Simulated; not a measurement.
Consider the cleavage of the Ga–B bond: `[CH3][GaH][B]1CS1` + NH₃ → `[CH3][GaH][NH2]` + `B1CS1`.

Gas-phase electronic energies from the program, PBE0-D4/def2-TZVP geometries. CCSD(T)/CBS is the MP2 limit (def2-TZVPP, def2-QZVPP) plus CCSD(T) − MP2 in def2-TZVPP, frozen cores. This one scheme is used for every species. DFT in def2-TZVPP. For Ga outer-core shells are correlated without core-valence functions, which leaves a few kJ/mol of doubt a bond. Scalar relativity is left out up to krypton. Each species was taken in one conformer, which may not be the lowest.

```
           level  ΔE (kJ/mol)
         BLYP-D4        -41.7
          B97M-V        -38.8
        BHLYP-D4        -44.1
CCSD(T)/def2-SVP        -52.5
```

(1) What does CCSD(T)/CBS give? (An estimate is asked.)

Largest T1 diagnostic among the species: 0.016.

Results:

(1) The program gave: -42.5 kJ/mol. The listed levels differ from it by 0.8, 3.7, -1.6, -10.0 kJ/mol.

At CCSD(T), def2-SVP lies −10.0 kJ/mol from the extrapolated value and def2-TZVPP +1.6 kJ/mol. From BLYP to BHLYP (50 % exact exchange), in def2-TZVPP and without D4, ΔE moves by −3.7 kJ/mol.

CCSD(T)/CBS has its own doubt, a few kJ/mol and more with outer-core shells, so smaller differences from it don't rank the levels.

Wall times of runs on species here (4 to 11 atoms): BLYP-D4/def2-TZVPP single point (4 runs), 0.46 to 2.4 s each on 2 to 4 threads; CCSD(T)/def2-QZVPP single point (2 runs), 10 s to 8.2 min each on 2 threads. They ran on various AMD EPYC, Arm Neoverse and Intel Xeon processors (where recorded). Some hosts were shared with other jobs. The program was a development build.
